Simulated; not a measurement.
C₈H₁₂Nb⁺, that is Nb(vinyl)4 with one electron fewer. Charge 1, multiplicity 3. Geometry PBE0-D4/def2-SVP, that of the neutral doublet; atoms count from 1.

```xyz
21

Nb   -0.0400    0.0214   -0.0258
C     0.2224   -1.5620   -1.3863
C     0.0323   -2.8487   -1.0310
H     0.5199   -1.3551   -2.4276
H    -0.2650   -3.1385   -0.0148
H     0.1535   -3.6820   -1.7360
C    -1.4309   -0.5217    1.4492
C    -2.3435   -1.5114    1.3740
H    -1.4334    0.1027    2.3605
H    -2.4121   -2.1775    0.5050
H    -3.0644   -1.7110    2.1777
C    -0.7194    1.7330   -1.0419
C     0.1199    2.6695   -1.5279
H    -1.8003    1.8755   -1.2089
H     1.2083    2.6012   -1.4034
H    -0.2332    3.5588   -2.0671
C     1.7960    0.4205    0.9112
C     2.2878    1.6399    1.2105
H     2.3976   -0.4571    1.2063
H     1.7533    2.5640    0.9575
H     3.2512    1.7785    1.7187
```

In the def2 sets Nb takes a core potential; there is no spin–orbit coupling. At PBE0-D4/def2-TZVP a singlet of charge 1 lies 2.77 eV below the triplet at the same geometry.

Estimate the Mulliken populations from the PBE0/def2-TZVP orbitals of the program.


```
atom  charge (e)  spin (α − β)  d electrons
 Nb1        1.10          0.73         3.09
  C2       -0.38         -0.01            –
  C3       -0.24          0.12            –
  H4        0.17          0.01            –
  H5        0.18          0.00            –
  H6        0.18          0.00            –
  C7       -0.36          0.01            –
  C8       -0.24          0.15            –
  H9        0.17          0.02            –
 H10        0.18          0.00            –
 H11        0.18          0.00            –
 C12       -0.38         -0.04            –
 C13       -0.24          0.16            –
 H14        0.17          0.00            –
 H15        0.16         -0.01            –
 H16        0.18          0.00            –
 C17       -0.25          0.30            –
 C18       -0.19          0.62            –
 H19        0.20         -0.01            –
 H20        0.20         -0.02            –
 H21        0.20         -0.03            –
```
Mulliken values and Mayer orders depend strongly on the basis.

Where does the spin sit?

Summed by element: Nb 0.73, C 1.31, H -0.04, of 2 unpaired in all. Largest on single atoms: Nb1 0.73, C18 0.62, C17 0.30.

And the Mayer bond orders between bonded heavy atoms (over 0.3)?

Nb1–C2 1.03 (2.10 Å); Nb1–C7 0.98 (2.10 Å); Nb1–C12 1.03 (2.10 Å); Nb1–C17 1.07 (2.10 Å); C2–C3 1.79 (1.35 Å); C7–C8 1.83 (1.35 Å); C12–C13 1.76 (1.35 Å); C17–C18 1.36 (1.35 Å).
